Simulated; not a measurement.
`[CH3][Zn][CH2]F` + `CC[Si]O` → `CC[Si]OC` + `F[CH2][ZnH]`  (substitution at a C–Zn bond)

Gas-phase electronic energies from the program, PBE0-D4/def2-TZVP geometries. CBS: MP2 limit from def2 TZ/QZ plus the TZ coupled-cluster correction, frozen cores. Functionals use def2-TZVPP. Scalar relativity is left out up to krypton. Each species was taken in one conformer, which may not be the lowest.

```json
{"level": "B2PLYP", "ΔE (kJ/mol)": "88.0"}
{"level": "MP2/def2-QZVPP", "ΔE (kJ/mol)": "99.8"}
```

Q: What does CCSD(T)/CBS give? (Best estimate.)

A: the program gave: +92.2 kJ/mol. The listed levels differ from it by -4.2, 7.6 kJ/mol.

Largest T1 diagnostic among the species: 0.014.

The D4 term adds −6.3 kJ/mol with B3LYP and −3.6 kJ/mol with PBE0; it sums over pairs of atoms, weighted by their polarisabilities, and B3LYP, whose exchange is more repulsive, gets the larger term. In def2-TZVPP, CCSD(T) changes the Hartree–Fock value by +18.2 kJ/mol (the triples alone add +1.4 kJ/mol) and MP2 changes it by +27.9 kJ/mol.

B3LYP here is the variant with VWN-RPA as its local correlation; programs differ in this.

CCSD(T)/CBS has its own doubt, a few kJ/mol, so smaller differences from it don't rank the levels.

Wall times of runs on species here (6 to 13 atoms): PBE0-D4/def2-TZVPP single point (4 runs), 1.7 to 3 s each on 2 to 4 threads; CCSD(T)/def2-TZVPP single point (2 runs), 47 s to 2.5 min each on 4 threads. They ran on various Arm Neoverse and Intel Xeon processors (where recorded). Some hosts were shared, and the program was a development build.
